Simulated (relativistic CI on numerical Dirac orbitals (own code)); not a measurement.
## Am⁵⁶⁺: what numerical and physical settings do to a radial Dirac CI calculation

Reference input:

```
atom Am  Z=95  charge=56  electrons=39
nucleus A=243  rms_radius_fm=5.9048
hamiltonian dirac-coulomb  breit=on  qed=on  c_scale=1
orbitals kli  potential=per-configuration
slater_scale 1
correlation none
mixing on
grid step=0.0125 r_max=2.6
scf mixing=0.4 start=green max_iterations=150 tolerance=2e-08 node_fill=0.05
configurations
  [Kr] 4d3
  [Kr] 4d2 4f
end
```

Computed lowest total energy -27993.99946 Ha, first excitation 517339.2 cm⁻¹, 20 SCF steps. Runs with settings changed; * marks those that are bad on purpose:

| Changed | Outcome | Lowest level | ΔE (Ha) | First excitation (cm⁻¹) | SCF steps | Message |
| --- | --- | --- | --- | --- | --- | --- |
| Breit term off, SCF tolerance 1e-06, node fill of the KLI weights 0.2 | converged | 4d3 2D_3/2 | -41 | 527884.3 | 16 |  |
| grid step 0.02, QED terms off | converged | 4d3 2D_3/2 | -30 | 516126.6 | 20 |  |
| start potential thomas-fermi | converged | 4d3 2D_3/2 | -3.76e-09 | 517339.2 | 20 |  |
| iteration limit 2 * | not converged |  |  |  | 2 | SCF of 1s2 2s2 2p6 3s2 3p6 3d10 4s2 4p6 4d3 did not converge |
